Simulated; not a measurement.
Input:

Input:
```yaml
crystal:
  periodic: [false, false, false]
  atoms:
    - {symbol: S, position_ang: [-0.92221320, 0.05614290, 0.47181313]}
    - {symbol: S, position_ang: [0.92278838, 0.05434478, -0.47089818]}
    - {symbol: H, position_ang: [-1.53509157, -0.87361723, -0.28708287]}
    - {symbol: H, position_ang: [1.52588870, -0.89418562, 0.27244361]}
basis:
  gaussian:
    orbitals: def2-TZVP
magnetization: {spin_polarized: false}
correlation: {method: mp2, electrons: outside_noble_gas}
relax: {f_tol: 0.003, max_steps: 100}
```

Problem. What final total energy does it print?

Solution. -796.59389 Eh (MP2/def2-TZVP). The basis has 86 functions.
